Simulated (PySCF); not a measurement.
All values below come from M06-2X/def2-TZVP // B3LYP-D3(BJ)/def2-SVP in PySCF. Gas-phase values, no solvent. Delta-SCF ions had no search for a lower state. Excitations are Tamm–Dancoff values on a coarser integration grid. The basis has no diffuse functions, so Rydberg states are missing or too high.

Reference species (SMILES): `[SiH3]c1ccc(C(F)(F)F)cc1` (neutral, multiplicity 1).

The S1 excitation (TDA) comes out as 5.39 eV. The LUMO comes out as -0.62 eV and the vertical ionisation energy (Delta-SCF) is 9.84 eV.

Changed species: `c1cc(c([SiH3])cc1)C(F)(F)F`.

Q: Predict the effect on the S1 excitation (TDA), LUMO and vertical ionisation energy (Delta-SCF).

A: the S1 excitation (TDA) is nearly the same; the LUMO rises by 0.07 eV, to -0.55 eV; the vertical ionisation energy (Delta-SCF) decreases by 0.09 eV, to 9.75 eV.
